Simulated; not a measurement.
## Molecular dynamics, step by step

CH$_{5}$ClOSi (SMILES C=O.[SiH3]Cl), singlet, BHLYP-D4/def2-SVP. Settings (timestep in fs, temperature in K; T counts 21 degrees of freedom):

```yaml
hamiltonian: {xc: {name: BHLYP}, dispersion: d4}
md: {n_steps: 60, timestep: 0.5, temperature: 1000, ensemble: nvt_nose_hoover, seed: 330, initial_velocities: maxwell_boltzmann}
```

Start (the SMILES describes the start alone):

```csv
atom,x (Å),y (Å),z (Å)
C1,-0.1786,0.4707,-2.0892
O2,0.4923,0.8596,-1.1765
H3,-0.0721,0.8928,-3.1075
H4,-0.9333,-0.3270,-1.9577
Si5,0.2365,-0.2956,1.7131
Cl6,-1.1928,-1.4230,0.7390
H7,1.5592,-0.5625,1.1120
H8,0.2262,-0.7468,3.1267
H9,-0.1376,1.1317,1.6404
```

| step | time (fs) | potential energy less the start (meV) | kinetic energy (meV) | T (K) |
| --- | --- | --- | --- | --- |
| 0 | 0.00 | 0.0 | 904.8 | 1000 |
| 4 | 2.00 | 322.2 | 588.9 | 651 |
| 8 | 4.00 | 288.3 | 618.5 | 684 |
| 12 | 6.00 | 395.6 | 513.1 | 567 |
| 16 | 8.00 | 602.0 | 309.3 | 342 |
| 20 | 10.00 | 431.3 | 478.1 | 528 |
| 24 | 12.00 | 410.7 | 498.1 | 551 |
| 28 | 14.00 | 575.7 | 338.6 | 374 |
| 32 | 16.00 | 336.2 | 573.8 | 634 |
| 36 | 18.00 | 544.4 | 371.2 | 410 |
| 40 | 20.00 | 573.2 | 344.1 | 380 |
| 44 | 22.00 | 299.4 | 615.9 | 681 |
| 48 | 24.00 | 412.6 | 508.5 | 562 |
| 52 | 26.00 | 330.4 | 590.9 | 653 |
| 56 | 28.00 | 325.6 | 598.7 | 662 |
| 60 | 30.00 | 581.2 | 348.8 | 385 |

Step 4, positions (Å) and forces (eV/Å):

```tsv
atom	x	y	z	Fx	Fy	Fz
C1	-0.190	0.474	-2.110	3.349	1.852	3.953
O2	0.499	0.859	-1.180	-1.338	-0.893	-1.039
H3	-0.039	0.942	-3.009	0.027	1.235	-3.111
H4	-0.860	-0.301	-2.023	-2.055	-2.250	0.342
Si5	0.243	-0.288	1.713	0.306	-0.697	0.411
Cl6	-1.201	-1.430	0.744	0.104	0.014	-0.185
H7	1.620	-0.553	1.213	-0.361	0.129	-0.128
H8	0.227	-0.805	3.118	-0.052	0.257	-0.236
H9	-0.177	1.103	1.664	0.019	0.354	-0.006
```

Step 24, positions (Å) and forces (eV/Å):

| atom | x | y | z | Fx | Fy | Fz |
| --- | --- | --- | --- | --- | --- | --- |
| C1 | -0.147 | 0.546 | -2.151 | -0.376 | -0.160 | -0.964 |
| O2 | 0.491 | 0.825 | -1.211 | 1.254 | 0.591 | 2.068 |
| H3 | -0.160 | 1.132 | -3.045 | 0.129 | 1.028 | -1.113 |
| H4 | -0.751 | -0.322 | -2.219 | -1.019 | -1.526 | 0.235 |
| Si5 | 0.274 | -0.269 | 1.721 | -1.534 | -0.427 | 0.495 |
| Cl6 | -1.234 | -1.460 | 0.764 | 1.028 | 0.555 | -0.168 |
| H7 | 1.707 | -0.401 | 1.470 | 0.114 | 0.026 | -0.858 |
| H8 | 0.170 | -0.911 | 3.036 | -0.021 | 0.213 | 0.448 |
| H9 | -0.290 | 1.113 | 1.758 | 0.425 | -0.300 | -0.144 |

Step 52, positions (Å) and forces (eV/Å):

```tsv
atom	x	y	z	Fx	Fy	Fz
C1	-0.121	0.609	-2.232	1.092	0.441	1.540
O2	0.493	0.797	-1.233	0.300	-0.165	0.849
H3	-0.199	1.409	-2.905	-0.519	1.366	-1.829
H4	-0.562	-0.323	-2.454	-0.922	-1.635	-0.480
Si5	0.258	-0.280	1.755	-1.290	0.644	-0.949
Cl6	-1.236	-1.478	0.789	0.801	0.601	0.447
H7	1.492	-0.320	0.975	0.332	-0.483	0.238
H8	0.257	-0.689	3.161	0.299	-0.252	0.114
H9	-0.151	1.166	1.707	-0.092	-0.516	0.070
```

Last step (60):

C1  (-0.109, 0.626, -2.219)
O2  (0.491, 0.792, -1.251)
H3  (-0.174, 1.564, -2.958)
H4  (-0.568, -0.423, -2.636)
Si5  (0.240, -0.283, 1.758)
Cl6  (-1.227, -1.477, 0.799)
H7  (1.404, -0.452, 0.873)
H8  (0.400, -0.649, 3.197)
H9  (-0.143, 1.124, 1.687)
(Å)

Hardware: 4 CPU threads of an AMD EPYC 9R45, shared host. Wall time about 30 s.
